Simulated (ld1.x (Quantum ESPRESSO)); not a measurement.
# Configuration tests for Pu (RRKJ)

* Element: Pu (Z = 94)
* Generator: ld1.x (Quantum ESPRESSO) 7.5
* Type: norm-conserving RRKJ (Kleinman–Bylander form)
* Functional: PBE
* Relativity: scalar-relativistic
* Frozen core: [Xe] 4f14 5d10
* Valence charge: 16
* Reference configuration: 5f6 6s2 6p6 6d0 7s1 7p0 (charge +1)
* Partial waves: 6s (bound): rc 1.90 bohr; 6d (bound, empty): rc 2.35 bohr; 5f (bound): rc 1.55 bohr; 6p (bound): rc 1.60 bohr
* Local potential: the p channel
* Core correction: Bessel-smoothed model core inside 1.50 bohr
* rho0: 0.02

Occupied shells without a wave of their own: 7s. They enter only through the test configuration that unscreens the potential, and ld1.x also counts them in the model core charge.

Energies are relative to the spin-unpolarised reference configuration 5f6 6s2 6p6 6d0 7s1 7p0; without spin polarisation the order of configurations can differ from experiment. Not all tests gave a result: 2 of 7 tests not solved or not reliable. Left out of the table: 5f6 6s2 6p6 6d0 7s1 7p1 (solver errors, printed error -1.7 eV); 5f6 6s2 6p6 6d0 7s0 7p2 (solver errors, printed error -7.6 eV).

ld1.x takes every shell without a wave as core, so the model core holds the 7s electrons as well and exchange and correlation see them twice. This cancels in the reference configuration, but the file is broken for other ones, and its errors say nothing about a proper core correction.

```
    valence configuration  charge  ΔE all-electron (eV)  error AE − PS (meV)
  5f6 6s2 6p6 6d0 7s2 7p0       0                -6.327                  +32
  5f6 6s2 6p6 6d0 7s0 7p0      +2                11.720                 -246
  5f5 6s2 6p6 6d0 7s0 7p0      +3                33.383                 -414
5f6 6s2 6p6 6d0 7s1.5 7p0    +0.5                -3.798                  +42
  5f6 6s2 6p6 6d1 7s0 7p0      +1                 2.199                 -138
```

Timing: the calculation behind this needed 3.5 s (wall time) on one thread (processor not recorded).
